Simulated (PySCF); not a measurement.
Trends in electronic spectra. Method used: TDDFT PBE0/def2-SVPD, vertical, gas phase, core orbitals frozen in the response (PySCF 2.14.0, density-fitted response routines). Geometries: GFN2-xTB; one conformer of each isolated species. Triplets are in the Tamm–Dancoff approximation.

**Question.** Rank by computed lowest singlet excitation energy, highest first.
A. `Cc1nsc(F)n1`
B. `CC[C@@H]1S[C@H]1F`
C. `N[Si@@H]1CC[C@@H]1F`
D. `Cc1nn(C)nc1C=O`
E. `N#C[C@@H](F)C(N)=S`
F. `CC[SiH2]C(=O)/C=C\F`
G. `C#CC[SiH3]`
H. `OCc1cc(Cl)no1`

**Answer.** G (6.55 eV), H (6.21 eV), C (5.86 eV), A (5.53 eV), B (5.10 eV), D (3.88 eV), E (3.31 eV), F (3.00 eV).

| SMILES | S1 (eV) | HOMO (eV) | first f ≥ 0.01 (nm) | f (S1) | T1 (eV) | S1 mainly |
| --- | --- | --- | --- | --- | --- | --- |
| C#CC[SiH3] | 6.55 | -7.49 | 182 | 0.000 | 5.38 | H→L+2 (74%) |
| OCc1cc(Cl)no1 | 6.21 | -7.99 | 200 | 0.146 | 4.16 | H→L (59%) |
| N[Si@@H]1CC[C@@H]1F | 5.86 | -7.06 | 211 | 0.017 | 5.41 | H→L (97%) |
| Cc1nsc(F)n1 | 5.53 | -7.89 | 211 | 0.001 | 4.05 | H-1→L (97%) |
| CC[C@@H]1S[C@H]1F | 5.10 | -7.01 | 182 | 0.000 | 4.64 | H→L (97%) |
| Cc1nn(C)nc1C=O | 3.88 | -7.63 | 231 | 0.000 | 3.31 | H→L (96%) |
| N#C[C@@H](F)C(N)=S | 3.31 | -7.06 | 251 | 0.000 | 2.95 | H→L (99%) |
| CC[SiH2]C(=O)/C=C\F | 3.00 | -6.99 | 212 | 0.001 | 2.40 | H→L (98%) |

H and L stand for HOMO and LUMO.

Mean S1 by what the SMILES shows (count): single bonds only 5.48 eV (2); an aromatic ring 5.21 eV (3); a double or triple bond but no aromatic ring 4.29 eV (3).

Run times: 8 timed runs behind this (TDDFT PBE0/def2-SVPD; inputs of 10 to 17 atoms) took 20 s to 2.4 min of wall time each (median 50 s), on one thread of various Arm Neoverse and Intel Xeon processors (where recorded). Some hosts were shared, so the times are rough.
